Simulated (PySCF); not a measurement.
Two species compared at the same levels of theory.

First species: C5H8N2S.
Numbering: `[CH3:1][CH2:2][c:3]1[n:4][n:5][c:6]([CH3:7])[s:8]1` (hydrogens: H9, H10, H11 on C1; H12, H13 on C2; H14, H15, H16 on C7)

Second species: C5H9FO2Si2.
Geometry (GFN2-xTB, Å), atoms numbered from 1 in this order:
```xyz
19
C5H9FO2Si2 angstrom
C     -3.4174    1.0455    0.3671
O     -2.2909    0.2935    0.7919
C     -1.1829    0.4069    0.0347
O     -1.1187    1.0991   -0.9466
C     -0.1145   -0.5030    0.5481
Si    -0.3815   -2.1920   -0.3530
C      1.2069   -0.0168    0.2600
C      2.3208    0.3679    0.0040
Si     4.0171    0.9566   -0.3902
F      4.9185    0.7173    0.9268
H     -3.6319    0.8454   -0.6847
H     -3.2288    2.1140    0.4893
H     -4.2473    0.7328    0.9959
H     -0.2474   -0.6451    1.6227
H      0.6712   -3.0812    0.1337
H     -0.2763   -1.9707   -1.7917
H     -1.7105   -2.6761    0.0221
H      4.0689    2.3916   -0.6243
H      4.6349    0.1236   -1.4133
```

Levels: PBE0/pcSseg-1 for dipole moment, HOMO energy, LUMO energy and HOMO–LUMO gap; GFN2-xTB for rotational constant A and rotational constant C. Geometries: GFN2-xTB. Each species is one conformer at its optimised geometry, gas phase, non-relativistic unless stated. Electronic properties by PySCF.

The conformers computed, where there is a choice (atom-mapped SMILES and torsion angles):
- `[CH3:1][CH2:2][c:3]1[n:4][n:5][c:6]([CH3:7])[s:8]1`: C1–C2–C3–N4 109°
- `[CH3:1][O:2][C:3](=[O:4])[C@@H:5]([SiH3:6])[C:7]#[C:8][SiH2:9][F:10]`: C1–O2–C3–O4 0°, O2–C3–C5–Si6 89°

Values for the first species:

- Dipole moment: 3.09 D
- HOMO energy: -7.40 eV
- LUMO energy: -0.94 eV
- HOMO–LUMO gap: 6.46 eV
- Rotational constant A: 4.164 GHz
- Rotational constant C: 1.002 GHz

Question: Estimate the same properties for the second species, and the change in each.

Answer: 
```json
{"property": "dipole moment", "first": "3.09 D", "second": "3.41 D", "second less first": "+0.32 D"}
{"property": "HOMO energy", "first": "-7.40 eV", "second": "-7.80 eV", "second less first": "-0.40 eV"}
{"property": "LUMO energy", "first": "-0.94 eV", "second": "-0.67 eV", "second less first": "+0.27 eV"}
{"property": "HOMO–LUMO gap", "first": "6.46 eV", "second": "7.13 eV", "second less first": "+0.67 eV"}
{"property": "rotational constant A", "first": "4.164 GHz", "second": "1.731 GHz", "second less first": "-2.433 GHz"}
{"property": "rotational constant C", "first": "1.002 GHz", "second": "0.337 GHz", "second less first": "-0.665 GHz"}
```

On the first: The dipole matches unit charges of opposite sign 0.64 Å apart (1 e·Å = 4.8032 D).

On the second: A dipole of 3.41 D is allowed in C1, and pure rotational transitions are dipole-allowed. In atomic units the dipole is 1.34 e·bohr (1 au = 2.5417 D).

Timing: of two timed runs behind this (PBE0/pcSseg-1 NMR shielding; inputs of 16 to 19 atoms), the shorter took 20 s of wall time and the longer 88 s, on one thread of AMD EPYC 9R14 or Arm Neoverse N1. The hosts were shared with other jobs, which can slow a run.
